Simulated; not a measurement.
Nb2+, 39 electrons, occupied as [Ar] 3d10 4s2 4p5 4d3 5p1 (not the ground configuration). All-electron calculation, scalar-relativistic Kohn-Sham, r2SCAN, spin-polarised, spherical densities, finite nucleus; open shells are filled with parallel spins first (spin-orbit coupling, left out, can overturn this in heavy ions); meta-GGA in the generalised Kohn-Sham scheme; Fermi nuclear charge, rms radius 4.324 fm. Program: a radial shooting solver on a logarithmic mesh with Libxc functionals.

Local quantities along the radius. ELF = 1/(1 + alpha^2) is the electron localisation function; alpha = (tau - tau_W)/tau_unif compares the Pauli kinetic energy density with that of the uniform gas (summed over spins); r v_xc is r times the local exchange-correlation potential of spin up (hartree bohr, multiplicative part alone). tau is taken from the large components.

r (bohr),ELF,alpha,r v_xc
0.001891,1.000,0.02140,-0.1186
0.002522,1.000,0.02224,-0.1423
0.003364,0.999,0.02389,-0.1730
0.004486,0.999,0.02674,-0.2120
0.005984,0.999,0.03146,-0.2601
0.007981,0.998,0.03945,-0.3180
0.01064,0.997,0.05362,-0.3851
0.01431,0.993,0.08187,-0.4623
0.01909,0.981,0.1409,-0.5437
0.02546,0.927,0.2806,-0.6302
0.03395,0.720,0.6240,-0.6519
0.04529,0.388,1.257,-0.5630
0.0604,0.321,1.456,-0.7017
0.08056,0.558,0.8898,-0.8846
0.1075,0.762,0.5591,-1.032
0.1433,0.702,0.6512,-1.078
0.1911,0.350,1.364,-0.9164
0.2549,0.355,1.348,-1.034
0.34,0.705,0.6475,-1.405
0.4535,0.766,0.5520,-1.400
0.6049,0.443,1.121,-0.9958
0.8068,0.203,1.983,-1.026
1.076,0.673,0.6975,-1.326
1.447,0.719,0.6249,-1.303
1.93,0.386,1.262,-0.9848
2.574,0.160,2.293,-0.8000
3.432,0.223,1.867,-0.8043
4.578,0.232,1.818,-0.5479
6.106,0.055,4.154,-0.2403
8.144,0.002,23.75,-0.1106

On this mesh the ELF has minima near r = 0.052, 0.22, 0.81, 2.6 bohr, which separate the shells, and maxima near 0.12 (0.77), 0.39 (0.77), 1.3 (0.76), 4.0 (0.26).

Timing: the calculation behind this needed 0.21 s (wall time) on one thread (processor not recorded).
